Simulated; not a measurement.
A set of 12 reactions (ligand exchange), with CCSD(T)/CBS values in kJ/mol:

```csv
reaction,ΔE
`FC(F)(F)C[O][Ti]([Cl])([Cl])[Cl]` + `CC(C)N` → `CC(C)[NH][Ti]([Cl])([Cl])[Cl]` + `OCC(F)(F)F`,34.5
`[SiH3][SiH2]C[SeH]` + `BCS` → `BCS[SiH2][SiH3]` + `C[SeH]`,-58.9
`FC(F)(F)C[O][Ti]([Cl])([Cl])[Cl]` + NH₃ → `[NH2][Ti]([Cl])([Cl])[Cl]` + `OCC(F)(F)F`,62.0
`C=C[SiH2]NC` + H–F → `CN[SiH2]F` + `C=C`,-153.5
`[BH2][GaH][O]C` + H–F → `[BH2][GaH][F]` + CH₃OH,-27.3
`[SiH3][Al]1[CH2][GaH]1` + `C=NC=N` → `C=N/C=N/[SiH3]` + `[CH2]1[AlH][GaH]1`,-20.9
`CNB[SiH2]O` + `BN` → `BNBNC` + `O[SiH3]`,-80.2
`CS[CH2][GaH2]` + `[CH3][AlH][SH]` → `[CH3][AlH][S][GaH2]` + `CSC`,-96.0
`C=C[SiH2]NC` + H₂S → `CN[SiH2]S` + `C=C`,-62.6
`[SiH3]NC[SiH2]Cl` + `S[SiH](Cl)Cl` → `Cl[SiH2]S[SiH](Cl)Cl` + `CN[SiH3]`,-70.7
`BC(O)CO` + `NC(F)S` → `BNC(F)S` + `OCCO`,-132.6
`CBCBC` + `NC[SiH3]` → `CBNC[SiH3]` + `CBC`,-129.1
```

Calculated with an electronic-structure code (gas phase, PBE0-D4/def2-TZVP geometries, no zero-point term in ΔE). CCSD(T)/CBS is the MP2 limit (def2-TZVPP, def2-QZVPP) plus CCSD(T) − MP2 in def2-TZVPP, frozen cores. This one scheme is used for every species. DFT in def2-TZVPP. For Ga, Se, Ti outer-core shells are correlated without core-valence functions, which leaves a few kJ/mol of doubt a bond. Scalar relativity is left out up to krypton. One conformer a species, not always the lowest. Close contacts that the SMILES don't draw, and that count in the energies: Ga···S 2.54 Å in `CS[CH2][GaH2]`; O···B 1.68 Å in `BC(O)CO`.

(1) Give the mean, mean absolute and largest difference (level minus CCSD(T)/CBS, kJ/mol) for: PBE-D4, B2PLYP, PBE, r2SCAN, PBE0, HF/def2-TZVPP, MP2/def2-TZVPP, CCSD(T)/def2-TZVPP, HF/def2-QZVPP, MP2/def2-QZVPP, SCS-MP2/def2-QZVPP, HF/CBS(def2), MP2/CBS(def2), CCSD/CBS(def2). (Estimate.)

The largest T1 diagnostic in the set is 0.025, for `[NH2][Ti]([Cl])([Cl])[Cl]` (customary mark 0.02).

CCSD(T)/CBS is a level of theory with its own doubt, and the functionals carry their triple-zeta basis error, so these figures describe this set and don't rank the functionals.

Answers

(1) Computed: 
```
             level   mean  mean absolute  largest
            PBE-D4    4.5            6.4     14.3
            B2PLYP   -2.1            5.4     12.3
               PBE    3.9            7.0     16.1
            r2SCAN    0.5            4.6     13.5
              PBE0    1.3            5.9     12.2
     HF/def2-TZVPP   -9.9           15.3    -32.9
    MP2/def2-TZVPP   -1.1            2.8     -9.8
CCSD(T)/def2-TZVPP    1.6            2.1      5.1
     HF/def2-QZVPP  -10.4           16.0    -33.6
    MP2/def2-QZVPP   -2.2            3.2    -11.9
SCS-MP2/def2-QZVPP   -3.5            3.5    -12.8
      HF/CBS(def2)  -10.5           16.1    -33.7
     MP2/CBS(def2)   -2.7            3.7    -12.4
    CCSD/CBS(def2)   -1.5            2.4     -4.2
```

Wall-clock times of runs on species here (2 to 16 atoms): PBE-D4/def2-TZVPP single point (43 runs), 0.2 to 10 s each on 2 to 5 threads, plus one NVIDIA H100 GPU for 3 of the runs; CCSD(T)/def2-QZVPP single point (8 runs), 0.75 to 87 s each on 2 threads, plus one NVIDIA H100 GPU for 3 of the runs; PBE0-D4/def2-TZVP relaxation (43 runs), 0.6 s to 2.1 min each on 2 to 5 threads, plus one NVIDIA H100 GPU for 3 of the runs; PBE0-D4/def2-TZVP vibrational analysis (38 runs), 1.2 s to 4.8 min each on 2 to 5 threads, plus one NVIDIA H100 GPU for 2 of the runs. They ran on various AMD EPYC, Arm Neoverse and Intel Xeon processors (where recorded). Some hosts and some GPUs were shared with other jobs. The program was a development build.
